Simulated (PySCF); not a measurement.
# Electron correlation in Db⁹⁹⁺ (dubnium, charge +99)

[He] 2s2 2p2, high-spin 3P determinant. Computed with PySCF 2.14 in an even-tempered Gaussian basis (17 s from 99 bohr⁻², ratio 2.2; 13 p from 130 bohr⁻², ratio 2.2; 5 d from 470 bohr⁻², ratio 2.4; 5 f from 700 bohr⁻², ratio 2.4; 4 g from 1100 bohr⁻², ratio 2.4), with scalar relativity by spin-free X2C-1e. Frozen: nothing; 6 electrons correlated; the 4 highest virtual orbitals of each spin left out.

MP2 pair energies summed by pair of shells (mhartree):

| pair | energy | share (%) |
| --- | --- | --- |
| 1s-1s | -104.71 | 32.8 |
| 2s-2p | -82.50 | 25.9 |
| 2s-2s | -52.07 | 16.3 |
| 1s-2s | -44.30 | 13.9 |
| 1s-2p | -22.96 | 7.2 |
| 2p-2p | -12.24 | 3.8 |

Total MP2 correlation energy: -318.78 mhartree.

At this charge the one-electron X2C treatment keeps the bare 1/r₁₂, with no two-electron picture change or Breit term. That inflates the 1s pair energies well beyond their four-component values; and a scalar Hamiltonian misses the large spin-orbit splitting of the p shells, which matters for ns² → np² pairs.

Spin-orbit coupling is strong in this species, so the high-spin LS determinant is a model state.
